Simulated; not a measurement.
A geometry relaxed with B3LYP-D3(BJ)/def2-TZVP, charge 0, multiplicity 1:

```xyz
9

C      1.4766     0.3225    -0.2640
N      0.2495     0.5299    -0.4566
C     -0.7068    -0.1356     0.4052
O     -1.6999    -0.7712    -0.3634
H      2.2101     0.8203    -0.8950
H      1.8600    -0.3451     0.5177
H     -0.2528    -0.9162     1.0268
H     -1.1391     0.6339     1.0583
H     -1.9976    -0.1384    -1.0290
```

Question: Write the SMILES and the bond lengths and angles.

Answer: `C=NCO`
Bonded distances (Å): C1–N2 1.259, C1–H5 1.088, C1–H6 1.097, N2–C3 1.449, C3–O4 1.408, C3–H7 1.096, C3–H8 1.098, O4–H9 0.965. Angles (°): N2–C1–H5 119.5, N2–C1–H6 123.4, H5–C1–H6 117.1, C1–N2–C3 118.5, N2–C3–O4 110.4, N2–C3–H7 113.0, N2–C3–H8 107.0, O4–C3–H7 106.3, O4–C3–H8 111.3, H7–C3–H8 109.0, C3–O4–H9 107.3.
